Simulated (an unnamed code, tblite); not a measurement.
Removing and adding an electron: Zn(CCH)2 (C₄H₂Zn). Total charge 0; singlet. Geometry: r2SCAN-D4/def2-SVP. The unnamed code, gas phase; energy differences of separate SCF runs; the oxidised species was run as a doublet alone; the reduced species was run as a doublet alone.

Cartesian coordinates in Å:
```
Zn 0.005 0.004 0.002
C 1.086 -0.640 -1.367
C 1.794 -1.068 -2.269
H 2.418 -1.443 -3.062
C -1.079 0.646 1.370
C -1.797 1.067 2.268
H -2.428 1.434 3.059
```

The xTB rows come from tblite.

Task: Estimate orbital energies and vertical ionisation energies and electron affinities at: GFN1-xTB; GFN2-xTB; PBE-D4/def2-TZVP; PBE-D4/def2-TZVPD; r2SCAN-D4/def2-TZVP; r2SCAN-D4/def2-TZVPD; PBE0-D4/def2-TZVP; PBE0-D4/def2-TZVPD.

Result: 
```csv
level,−HOMO (eV),vertical IE (eV),−LUMO (eV),vertical EA (eV),HOMO–LUMO gap (eV),IE − EA (eV),remarks
GFN1-xTB,11.89,14.82,6.34,3.64,5.55,11.18,–
GFN2-xTB,11.06,14.33,5.36,2.21,5.70,12.13,–
PBE-D4/def2-TZVP,6.84,9.60,1.99,–,4.85,–,–
PBE-D4/def2-TZVPD,6.85,–,2.00,-0.14,4.84,–,HOMO above zero (-1 doublet)
r2SCAN-D4/def2-TZVP,7.04,9.63,1.76,–,5.29,–,–
r2SCAN-D4/def2-TZVPD,7.05,–,1.77,-0.15,5.29,–,HOMO above zero (-1 doublet)
PBE0-D4/def2-TZVP,8.00,9.89,1.15,–,6.84,–,–
PBE0-D4/def2-TZVPD,8.00,–,1.17,-0.26,6.83,–,HOMO above zero (-1 doublet)
```

   A HOMO above zero means that the electron is unbound at that level or that self-interaction error raises the level; the energy of removing that electron tells which. Raw xTB energy differences between charge states are shifted by several eV; the methods need an empirical correction for them. A negative affinity means that the extra electron isn't bound; its size then hangs on the basis.

Time and hardware (inputs of 7 atoms): wall time on Arm Neoverse V2. PBE0-D4/def2-TZVPD single point in the unnamed code (2 runs), 3.2 to 49 s each on 4 threads. Each time covers all that its run computed. The hosts were shared, and the unnamed code was a development build.
